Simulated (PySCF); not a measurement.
Geometry:
| atom | x (Å) | y (Å) | z (Å) |
| --- | --- | --- | --- |
| Ru1 | -0.129 | -0.074 | -0.705 |
| C2 | -1.075 | 0.106 | 1.327 |
| C3 | -0.101 | 1.144 | 1.134 |
| C4 | 1.173 | 0.528 | 0.971 |
| C5 | 0.996 | -0.894 | 1.062 |
| C6 | -0.387 | -1.136 | 1.278 |
| H7 | -2.142 | 0.241 | 1.487 |
| H8 | -0.294 | 2.215 | 1.140 |
| H9 | 2.119 | 1.049 | 0.830 |
| H10 | 1.774 | -1.650 | 0.986 |
| H11 | -0.855 | -2.119 | 1.324 |
| C12 | 1.180 | -0.093 | -2.033 |
| O13 | 2.011 | -0.103 | -2.818 |
| C14 | -1.206 | 1.042 | -1.741 |
| O15 | -1.877 | 1.740 | -2.350 |
| Br16 | -1.222 | -2.031 | -1.825 |

Geometry: PBE0-D3(BJ)/def2-SVP; GIAO shifts from PySCF 2.14.0 with density-fitted response routines, gas phase, scalar relativity only through the core potential, averaged over equivalent atoms.

At PBE0/pcSseg-1 (def2-TZVP on Ru) (259 basis functions, 2.9 min wall time on 1 thread of an AMD EPYC, shared host):
```
           atoms  δ (ppm)
         C12/C14    223.1
  C2/C3/C4/C5/C6     91.7
H7/H8/H9/H10/H11     5.05
         O13/O15    416.6
            Br16  -1085.5
```

δ = σ(ref) − σ, references computed at the same level: ¹³C (σref 184.41), ¹H (σref 31.27) against TMS; H2O for ¹⁷O (σref 334.56); ⁷⁹Br (σref 2584.45) vs HBr.

**Question.** Predict the values at B3LYP/pcSseg-1 (def2-TZVP on Ru) on the same geometry.

**Answer.** 
```json
{"atoms": "C12/C14", "δ at B3LYP/pcSseg-1 (def2-TZVP on Ru)": "223.1", "change": "+0.0"}
{"atoms": "C2/C3/C4/C5/C6", "δ at B3LYP/pcSseg-1 (def2-TZVP on Ru)": "92.7", "change": "+1.0"}
{"atoms": "H7/H8/H9/H10/H11", "δ at B3LYP/pcSseg-1 (def2-TZVP on Ru)": "4.98", "change": "-0.07"}
{"atoms": "O13/O15", "δ at B3LYP/pcSseg-1 (def2-TZVP on Ru)": "417.4", "change": "+0.8"}
{"atoms": "Br16", "δ at B3LYP/pcSseg-1 (def2-TZVP on Ru)": "-1069.7", "change": "+15.8"}
```

Referencing at the same level of theory: TMS for ¹³C (σref 179.24) and ¹H (σref 31.38); ¹⁷O (σref 334.04) vs H2O; HBr for ⁷⁹Br (σref 2544.71).

The largest change is at Br16 (bromine bonded to Ru). Cost: 259 basis functions, 2.2 min wall time on 1 thread of an AMD EPYC, shared host.

Ru is described by an effective core potential, so it has no shielding of its own here; spin–orbit effects on the atoms bonded to it, which can be large, are absent, and the values of these neighbours are rough. Relativistic effects, spin–orbit coupling among them, are left out; they matter for Br and for the light atoms bonded to it. The averaged C atoms aren't alike in the static structure (σ from 66 to 100 ppm); the average presumes fast exchange among these sites. Unscaled 17O shifts of doubly bonded oxygen tend to come out too high, by tens of ppm or more. Experimental scales use liquid or dissolved standards, which lie at an offset from isolated H2O (liquid H2O: subtract about 36 ppm).
